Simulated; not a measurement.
Results of a calculation; reference values are marked as such.
Ionisation ladder of polonium, from Po4+ to Po16+. Each ion is in the ground configuration listed by NIST, and IE = E(next ion) - E(this ion). Level of theory: scalar-relativistic Kohn-Sham, SCAN, spin-polarised, spherical densities, finite nucleus; open shells are filled with parallel spins first (spin-orbit coupling, left out, can overturn this in heavy ions); meta-GGA in the generalised Kohn-Sham scheme; Fermi nuclear charge, rms radius 5.5628 fm (a radial shooting solver on a logarithmic mesh with Libxc functionals).

| species | configuration | E (hartree) | IE, Delta-SCF (eV) | -e(HOMO) (eV) | HOMO | <r> HOMO (bohr) | IE, NIST (eV) | kind | error (eV) |
|---|---|---|---|---|---|---|---|---|---|
| Po4+ | [Hg] | -22185.6570 | 59.117 | 54.180 | 6s | 1.89 | 57 | theory | +2.117 |
| Po5+ | [Xe] 4f14 5d10 6s1 | -22183.4845 | 71.541 | 66.331 | 6s up | 1.84 | 69 | theory | +2.441 |
| Po6+ | [Xe] 4f14 5d10 | -22180.8554 | 110.76 | 101.84 | 5d | 1.13 | 108 | theory | +2.8 |
| Po7+ | [Xe] 4f14 5d9 | -22176.7853 | 129.06 | 119.88 | 5d down | 1.11 | 125 | theory | +4.1 |
| Po8+ | [Xe] 4f14 5d8 | -22172.0424 | 147.89 | 138.46 | 5d down | 1.08 | 146 | theory | +1.8 |
| Po9+ | [Xe] 4f14 5d7 | -22166.6077 | 167.16 | 157.54 | 5d down | 1.06 | 166 | theory | +1.2 |
| Po10+ | [Xe] 4f14 5d6 | -22160.4645 | 186.70 | 177.01 | 5d down | 1.04 | 186 | theory | +0.7 |
| Po11+ | [Xe] 4f14 5d5 | -22153.6033 | 214.75 | 204.36 | 5d up | 1.02 | 209 | theory | +5.7 |
| Po12+ | [Xe] 4f14 5d4 | -22145.7115 | 236.02 | 225.43 | 5d up | 1.01 | 235 | theory | +1.0 |
| Po13+ | [Xe] 4f14 5d3 | -22137.0380 | 257.64 | 246.89 | 5d up | 0.993 | 257 | theory | +0.6 |
| Po14+ | [Xe] 4f14 5d2 | -22127.5700 | 279.58 | 268.70 | 5d up | 0.978 | 281 | theory | -1.4 |
| Po15+ | [Xe] 4f14 5d1 | -22117.2956 | 301.74 | 290.81 | 5d up | 0.964 | 304 | theory | -2.3 |
| Po16+ | [Xe] 4f14 | -22106.2067 | 414.43 | 402.31 | 5p | 0.844 | 416 | theory | -1.6 |

Reference values: NIST Atomic Spectra Database (exp. = measured, semi-emp. = semi-empirical, theory = theoretical value adopted there). Errors are taken from the NIST values before rounding. The ionisation energy per charge of the ion left behind rises most, in proportion, at Po6+ ([Xe] 4f14 5d10), from 11.923 to 15.822 eV. Open shells are spherical and high-spin; term and fine-structure splittings are not resolved. Spin-orbit splitting is averaged out at the scalar-relativistic level.

Time and hardware: 14 timed runs behind this took 0.29 to 4.9 s of wall time each (median 0.31 s), on one thread (processor not recorded).
